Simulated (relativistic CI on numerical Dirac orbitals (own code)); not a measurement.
## Bk29+: q coefficients and field-shift factors

Method of calculation: Dirac-Coulomb-Breit CI, KLI orbitals optimised for each configuration, derivatives by finite differences, unscaled Slater integrals, QED left out (own radial code, finite nucleus).

Configuration list (outside the closed core [Kr] 4d10 4f14): 5s²5p⁶, 5s²5p⁵5d, 5s5p⁶5d, 5s²5p⁵5f, 5s5p⁶5f, 5p⁶5d², 5p⁵5d³, 5p⁵5d²5f. Double excitations out of closed p, d and f shells are left out; levels of such configurations are missing from the list, as are those of other unlisted configurations, and high levels can miss mixing partners.

With x = (α/α₀)² − 1 an excitation energy changes as ω = ω₀ + qx; K = 2q/ω₀ is the relative enhancement. Terms are leading LS components, so labels can repeat. The field-shift factor is F = δν/δ⟨r²⟩ for the transition from the lowest level.

Lowest level 5s²5p⁶ ¹S0.

```
        Level  ω₀ (cm⁻¹)   q (cm⁻¹)      K  F (GHz/fm²)
5s²5p⁵5d ³P°0     906440      47390  0.105         54.8
5s²5p⁵5d ³P°1     933686      56010   0.12         56.3
5s²5p⁵5d ³F°3     949112      49640  0.105         52.3
5s²5p⁵5d ³D°2     956269      49740  0.104           55
5s²5p⁵5d ³F°4    1061249     184400  0.348         68.4
5s²5p⁵5d ¹D°2    1075229     184500  0.343         72.7
5s²5p⁵5d ³D°3    1104818     182800  0.331           75
5s²5p⁵5d ¹P°1    1205029     206500  0.343         51.5
5s²5p⁵5d ³F°2    1702975  1.175e+06   1.38         -727
5s²5p⁵5d ¹P°1    1810799  1.131e+06   1.25         -683
5s²5p⁵5d ³P°2    1840263  1.311e+06   1.42         -704
5s²5p⁵5d ³F°3    1852806  1.309e+06   1.41         -705
 5s²5p⁵5f ³D1    2226389     394400  0.354         -965
 5s²5p⁵5f ³D2    2259273     360700  0.319         -728
 5s²5p⁵5f ³G4    2293569     176300  0.154          150
 5s²5p⁵5f ³F3    2302124     233300  0.203        -63.2
 5s²5p⁵5f ³G5    2311121     203800  0.176          156
 5s²5p⁵5f ¹F3    2318814     231800    0.2        -11.1
 5s²5p⁵5f ³F4    2346372     203100  0.173          157
 5s²5p⁵5f ¹D2    2366393     232300  0.196        -30.4
  5s5p⁶5d ³D1    2445398  1.116e+06  0.912        -4660
  5s5p⁶5d ³D2    2448718  1.152e+06  0.941        -4820
  5s5p⁶5d ³D3    2547534  1.385e+06   1.09        -5310
```

At this charge energies of transitions that change n are usually good to better than 1 %, and those within a shell (Δn = 0) to a few per cent.
